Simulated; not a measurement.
trans-Ru(SiCl3)2(CO)4 (Si2RuC4Cl6O4). Charge 0, multiplicity 1. Geometry r2SCAN-D4/def2-SVP, basis def2-TZVP.

```tsv
run	HOMO (eV)	LUMO (eV)
A	-9.45	-0.26
B	-7.66	-2.50
C	-6.87	-3.77
D	-6.66	-3.48
E	-6.93	-3.36
F	-7.45	-2.75
```

In the def2 sets Ru takes a core potential; there is no spin–orbit coupling. B3LYP takes the VWN-RPA correlation. Single mean-field runs in def2-TZVP are fitted with def2-universal-jkfit.

Task: The runs used B3LYP, LDA (SPW92), PBE, PBE0, r2SCAN, ωB97M-V. Estimate which is which.

Result: A ωB97M-V (range-separated); B PBE0 (25 % exact exchange); C LDA (SPW92) (0 % exact exchange); D PBE (0 % exact exchange); E r2SCAN (0 % exact exchange); F B3LYP (20 % exact exchange). Exact exchange lowers occupied and raises empty levels; among semilocal functionals meta-GGAs tend to open the gap a little, and such runs are hard to tell apart. The gap grows from 3.10 eV (LDA (SPW92)) to 9.19 eV (ωB97M-V).

Time and hardware: 6 timed runs behind this (inputs of 17 atoms) needed 8 to 16 s of wall time each (median 13 s), on one NVIDIA H100 GPU, with 2 threads of AMD EPYC 7R13. The hosts and some GPUs were shared, and the program was a development build.
